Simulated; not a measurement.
The gradient vanishes at this geometry of [W(O)2F]+.

```xyz
4

W      0.1686     0.3827     0.2983
O      1.4095    -0.3886    -0.5034
O     -0.5487    -0.8373     1.1784
F     -1.0294     0.8432    -0.9734
```
Charge +1, spin multiplicity 1.

Task: A frequency calculation with PBE0/def2-TZVP with def2 ECPs, restricted follows. What does it show?

Result: Minimum. Vibrational wavenumbers (cm⁻¹): 252, 271, 399, 778, 1069, 1123. Spin–orbit coupling is left out, which matters for heavy atoms.
